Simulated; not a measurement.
The neptunium ion Np3+, 90 electrons, occupied as [Rn] 5f4.

All-electron calculation, Dirac Kohn-Sham, PBE, spin-unpolarised, spherical densities, point nucleus; open shells fill j = l - 1/2 first. Program: a radial shooting solver on a logarithmic mesh with Libxc functionals.

Energy parts (Ry):
| part | energy |
|---|---|
| total | -57756.2505 |
| kinetic | 71325.3101 |
| electron-nucleus | -149451.4608 |
| Hartree | 21345.5322 |
| exchange-correlation | -975.6321 |

Orbitals (lengths in bohr, moments of r in powers of bohr; <r^-3> diverges for s and p1/2):
| orbital | occ. | eigenvalue (Ry) | <r> | <1/r> | <r^-3> | small-component weight |
|---|---|---|---|---|---|---|
| 1s1/2 | 2 | -8743.516 | 0.01342 | 125.5 | - | 1.31e-01 |
| 2s1/2 | 2 | -1640.955 | 0.05555 | 31.79 | - | 3.09e-02 |
| 2p1/2 | 2 | -1582.415 | 0.04493 | 31.66 | - | 3.10e-02 |
| 2p3/2 | 4 | -1285.321 | 0.05531 | 23.07 | 36750 | 2.61e-02 |
| 3s1/2 | 2 | -416.9573 | 0.1447 | 11.54 | - | 1.06e-02 |
| 3p1/2 | 2 | -390.4548 | 0.1359 | 11.43 | - | 1.06e-02 |
| 3p3/2 | 4 | -321.7994 | 0.1546 | 9.158 | 9158 | 9.13e-03 |
| 3d3/2 | 4 | -280.2211 | 0.1332 | 9.062 | 1631 | 9.02e-03 |
| 3d5/2 | 6 | -266.3859 | 0.1387 | 8.610 | 1248 | 8.66e-03 |
| 4s1/2 | 2 | -108.2188 | 0.3143 | 4.945 | - | 3.87e-03 |
| 4p1/2 | 2 | -96.25913 | 0.3126 | 4.829 | - | 3.77e-03 |
| 4p3/2 | 4 | -78.26207 | 0.3493 | 4.049 | 2430 | 3.21e-03 |
| 4d3/2 | 4 | -59.33378 | 0.3456 | 3.870 | 406.9 | 3.00e-03 |
| 4d5/2 | 6 | -56.03739 | 0.3566 | 3.711 | 302.7 | 2.86e-03 |
| 4f5/2 | 6 | -31.15177 | 0.3448 | 3.449 | 75.19 | 2.52e-03 |
| 4f7/2 | 8 | -30.28472 | 0.3502 | 3.389 | 70.27 | 2.47e-03 |
| 5s1/2 | 2 | -25.49188 | 0.6534 | 2.200 | - | 1.26e-03 |
| 5p1/2 | 2 | -20.81956 | 0.6792 | 2.086 | - | 1.16e-03 |
| 5p3/2 | 4 | -16.50744 | 0.7584 | 1.796 | 579.8 | 9.66e-04 |
| 5d3/2 | 4 | -9.69151 | 0.8471 | 1.574 | 80.55 | 7.70e-04 |
| 5d5/2 | 6 | -9.05086 | 0.8751 | 1.514 | 59.05 | 7.28e-04 |
| 5f5/2 | 4 | -1.99804 | 1.340 | 0.9893 | 6.709 | 3.36e-04 |
| 5f7/2 | 0 | -1.92490 | 1.374 | 0.9647 | 6.107 | 3.21e-04 |
| 6s1/2 | 2 | -5.32283 | 1.435 | 0.9295 | - | 3.08e-04 |
| 6p1/2 | 2 | -3.95827 | 1.594 | 0.8265 | - | 2.48e-04 |
| 6p3/2 | 4 | -3.23453 | 1.812 | 0.7107 | 94.11 | 1.92e-04 |

The highest occupied level is 5f5/2 at -27.185 eV. The density falls to 0.001 e/bohr^3 at r = 3.57 bohr.

Cost: the calculation behind this needed 0.29 s of wall time on one thread of Arm Neoverse N1. The host was shared, so the time is rough.
